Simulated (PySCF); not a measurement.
Choosing a molecule for a target property.

Each SMILES stands for a single optimised conformer of the isolated species, non-relativistic unless stated. Electronic properties by PySCF.

Dipoles, sizes and rotational constants follow the conformer. The torsions of the flexible species, by atom-mapped SMILES:
- `[CH2:1]=[CH:2]/[CH:3]=[N:4]\[SiH2:5][NH2:6]`: C1–C2–C3–N4 180°, C3–N4–Si5–N6 -128°, H–N6–Si5–N4 74°, H–N6–Si5–N4 -59°
- `[NH2:1][SiH2:2][C:3](=[O:4])[NH:5][CH2:6][SiH3:7]`: N1–Si2–C3–O4 -20°, Si2–C3–N5–C6 179°, C3–N5–C6–Si7 1°, H–N1–Si2–C3 168°, H–N1–Si2–C3 20°
- `[CH2:1]=[CH:2][Si:3]([NH2:4])([NH2:5])[O:6][SiH3:7]`: C1–C2–Si3–N4 -24°, C2–Si3–O6–Si7 -38°, H–N4–Si3–C2 177°, H–N4–Si3–C2 -48°, H–N5–Si3–C2 -71°, H–N5–Si3–C2 151°
- `[NH2:1][SiH:2]([NH2:3])[C:4]1=[CH:5][CH2:6]1`: N1–Si2–C4–C5 -117°, H–N1–Si2–N3 -179°, H–N1–Si2–N3 45°, H–N3–Si2–N1 51°, H–N3–Si2–N1 -173°

The conformers of `C=C1COC[C@H]1F` aren't listed.

**Question.** Wanted: static isotropic polarisability below 70 au (wB97X-D/def2-SVPD) and lowest triplet excitation (Tamm–Dancoff) below 4.6 eV (TDA wB97X-D/def2-SVPD), at GFN2-xTB geometries. Which candidate meets both?
A. `N[SiH](N)C1=CC1`
B. `C(/C=C)=N/[SiH2]N`
C. `N[SiH2]C(=O)NC[SiH3]`
D. `C=C1COC[C@H]1F`
E. `C=C[Si](N)(N)O[SiH3]`

**Answer.** D. Computed values:
```
             species  static isotropic polarisability  lowest triplet excitation (Tamm–Dancoff)
      C=C1COC[C@H]1F                          61.7 au                                   4.27 eV
     N[SiH](N)C1=CC1                          75.2 au                                   3.88 eV
   C(/C=C)=N/[SiH2]N                          83.8 au                                   3.19 eV
C=C[Si](N)(N)O[SiH3]                          92.0 au                                   4.51 eV
N[SiH2]C(=O)NC[SiH3]                          96.8 au                                   4.77 eV
```

**Question.** Wanted: smallest rotational constant below 1.4 GHz (GFN2-xTB) and lowest singlet excitation above 5.4 eV (TDDFT wB97X-D/def2-SVPD), at GFN2-xTB geometries. Which candidate meets both?
A. `C(=O)([SiH2]N)NC[SiH3]`
B. `N[Si](C=C)(O[SiH3])N`
C. `N[SiH](N)C1=CC1`
D. `C=C/C=N\[SiH2]N`

**Answer.** B. Computed values:
| species | smallest rotational constant | lowest singlet excitation |
| --- | --- | --- |
| C(=O)([SiH2]N)NC[SiH3] | 0.794 GHz | 5.25 eV |
| N[Si](C=C)(O[SiH3])N | 0.978 GHz | 6.55 eV |
| C=C/C=N\[SiH2]N | 1.161 GHz | 3.66 eV |
| N[SiH](N)C1=CC1 | 1.611 GHz | 5.56 eV |

**Question.** Wanted: electronic spatial extent ⟨r²⟩ about the centre of nuclear charge above 1400 bohr² (wB97X-D/def2-SVPD) and dipole moment above 0.6 D (wB97X-D/def2-SVPD), at GFN2-xTB geometries. Which candidate meets both?
A. `C=C/C=N\[SiH2]N`
B. `N[Si](C=C)(O[SiH3])N`
C. `C(=O)([SiH2]N)NC[SiH3]`
D. `N[SiH](N)C1=CC1`

**Answer.** C. Computed values:
| species | electronic spatial extent ⟨r²⟩ about the centre of nuclear charge | dipole moment |
| --- | --- | --- |
| N[SiH](N)C1=CC1 | 823 bohr² | 0.14 D |
| C=C/C=N\[SiH2]N | 1037 bohr² | 2.51 D |
| N[Si](C=C)(O[SiH3])N | 1348 bohr² | 1.00 D |
| C(=O)([SiH2]N)NC[SiH3] | 1460 bohr² | 4.18 D |

Cost: 5 timed runs behind this (TDDFT wB97X-D/def2-SVPD; inputs of 14 to 17 atoms) took 51 s to 1.9 min of wall time each (median 65 s), on one thread of Arm Neoverse N1 or Intel Xeon at 2.5 GHz. The hosts were shared with other jobs, which can slow a run.
